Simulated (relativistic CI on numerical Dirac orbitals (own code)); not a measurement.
## Line list: Electric-dipole lines, No LXVI

Method of calculation: Dirac-Coulomb-Breit CI, KLI orbitals optimised for each configuration, model QED, unscaled Slater integrals (own radial code, finite nucleus).

CI space (outside the closed core [Ar] 3d10): 4s²4p⁶4d, 4s²4p⁶4f, 4s²4p⁵4d², 4s²4p⁵4d4f, 4s4p⁶4d², 4s4p⁶4d4f, 4s²4p⁶5s, 4s²4p⁶5p, 4p⁶4d³, 4p⁵4d⁴, 4p⁵4d³4f, 4s4p⁶4f², 4s4p⁵4f³, 4p⁶4f³. Double excitations out of closed p, d and f shells are left out; levels of such configurations are missing from the list, as are those of other unlisted configurations, and high levels can miss mixing partners.

| λ vac (nm) | Lower | Upper | A (s⁻¹) | log gf | S velocity/length |
| --- | --- | --- | --- | --- | --- |
| 1.4832 | 4s²4p⁶4d ²D3/2 [1] | 4s²4p⁵4d² ²D°3/2 [104] | 3.00e+13 | 0.60 | 0.86 |
| 1.4916 | 4s²4p⁶4d ²D5/2 [2] | 4s²4p⁵4d² ²P°3/2 [118] | 1.92e+13 | 0.41 | 0.90 |
| 1.4936 | 4s²4p⁶4f ²F°7/2 [24] | 4s²4p⁵4d4f ²G9/2 [154] | 1.42e+13 | 0.68 | 0.87 |
| 1.4964 | 4s²4p⁶4d ²D5/2 [2] | 4s²4p⁵4d² ²F°7/2 [117] | 1.91e+13 | 0.71 | 0.88 |
| 1.4966 | 4s²4p⁶4d ²D3/2 [1] | 4s²4p⁵4d² ²P°1/2 [98] | 1.43e+13 | -0.02 | 0.92 |
| 1.4970 | 4s²4p⁶4f ²F°7/2 [24] | 4s²4p⁵4d4f ²F7/2 [153] | 1.56e+13 | 0.62 | 0.85 |
| 1.5017 | 4s²4p⁶4d ²D5/2 [2] | 4s²4p⁵4d² ²D°5/2 [116] | 1.99e+13 | 0.61 | 0.85 |
| 1.5522 | 4s²4p⁶4d ²D3/2 [1] | 4s²4p⁵4d² ⁴G°5/2 [79] | 5.08e+12 | 0.04 | 0.87 |
| 1.6603 | 4s²4p⁵4d² ⁴F°5/2 [5] | 4s4p⁶4d² ⁴F5/2 [124] | 5.58e+12 | 0.14 | 0.90 |
| 1.6620 | 4s²4p⁵4d4f ²I11/2 [35] | 4s4p⁶4d4f ⁴H°9/2 [182] | 1.12e+13 | 0.66 | 0.93 |
| 1.6623 | 4s²4p⁵4d² ²H°11/2 [13] | 4s4p⁶4d² ²G9/2 [130] | 1.07e+13 | 0.65 | 1.01 |
| 1.6628 | 4s²4p⁵4d² ⁴D°3/2 [3] | 4s4p⁶4d² ⁴F3/2 [120] | 7.95e+12 | 0.12 | 0.90 |
| 1.6635 | 4s²4p⁵4d² ²G°7/2 [6] | 4s4p⁶4d² ⁴F5/2 [124] | 1.23e+13 | 0.49 | 0.98 |
| 1.6695 | 4s²4p⁵4d² ⁴F°7/2 [10] | 4s4p⁶4d² ⁴F5/2 [128] | 8.31e+12 | 0.32 | 0.97 |
| 1.6704 | 4s²4p⁵4d² ²P°3/2 [7] | 4s4p⁶4d² ⁴P1/2 [126] | 1.82e+13 | 0.18 | 0.94 |
| 1.6710 | 4s²4p⁵4d² ⁴G°9/2 [9] | 4s4p⁶4d² ⁴F7/2 [127] | 1.07e+13 | 0.56 | 1.00 |
| 1.6723 | 4s²4p⁵4d² ⁴G°11/2 [25] | 4s4p⁶4d² ⁴F9/2 [136] | 1.05e+13 | 0.64 | 1.01 |
| 2.8264 | 4s²4p⁶4d ²D3/2 [1] | 4s²4p⁶4f ²F°5/2 [23] | 5.48e+12 | 0.59 | 0.86 |
| 2.9025 | 4s²4p⁵4d² ⁴F°5/2 [5] | 4s²4p⁵4d4f ⁴G7/2 [45] | 1.94e+12 | 0.29 | 0.93 |
| 2.9091 | 4s²4p⁵4d² ⁴D°3/2 [3] | 4s²4p⁵4d4f ⁴F5/2 [43] | 1.61e+12 | 0.09 | 0.89 |
| 2.9253 | 4s²4p⁵4d² ²G°7/2 [6] | 4s²4p⁵4d4f ²H9/2 [44] | 2.45e+12 | 0.50 | 0.99 |
| 2.9619 | 4s²4p⁵4d² ²H°11/2 [13] | 4s²4p⁵4d4f ²I13/2 [73] | 2.09e+12 | 0.58 | 0.95 |
| 2.9658 | 4s²4p⁵4d² ⁴G°9/2 [9] | 4s²4p⁵4d4f ⁴H11/2 [68] | 1.35e+12 | 0.33 | 0.98 |
| 3.0183 | 4s²4p⁶4d ²D3/2 [1] | 4s²4p⁵4d² ²P°1/2 [22] | 3.96e+12 | 0.03 | 0.81 |
| 3.0218 | 4s²4p⁶4d ²D5/2 [2] | 4s²4p⁵4d² ²D°5/2 [33] | 4.63e+12 | 0.58 | 0.73 |
| 3.0456 | 4s²4p⁶4d ²D5/2 [2] | 4s²4p⁵4d² ²P°3/2 [32] | 3.43e+12 | 0.28 | 0.82 |
| 3.0828 | 4s²4p⁶4d ²D3/2 [1] | 4s²4p⁵4d² ²D°3/2 [21] | 3.29e+12 | 0.27 | 0.73 |
| 3.1378 | 4s²4p⁶4d ²D5/2 [2] | 4s²4p⁵4d² ²F°7/2 [31] | 2.43e+12 | 0.46 | 0.80 |
| 3.2055 | 4s²4p⁶4f ²F°5/2 [23] | 4s²4p⁵4d4f ²G7/2 [95] | 4.17e+12 | 0.71 | 0.87 |
| 3.4555 | 4s²4p⁵4d² ⁴G°11/2 [25] | 4s²4p⁵4d4f ⁴H13/2 [94] | 1.69e+12 | 0.63 | 0.97 |

Terms are leading LS components. Brackets give the number of a level in order of energy, since labels repeat. The list gives strong lines, with weight on those to low levels, among the lowest 200 of 2140 levels, so that lines to higher ones, which can be the strongest, are missing. Levels whose partners in the same complex of configurations lie outside the list can be far off, and so can their lines. Rates are taken at the computed energies, electric ones in the length gauge. A velocity-to-length ratio far from 1 marks an uncertain rate.

At this charge energies of transitions that change n are usually good to better than 1 %, and those within a shell (Δn = 0) to a few per cent.

LS names give the leading component of a level, which can be under half, so a name can repeat, a term be missing and a line seem to break the LS rules.

Run time: the run behind this took 1.7 s of wall time on one thread of Arm Neoverse V2. The host was shared with other jobs, which can slow a run.
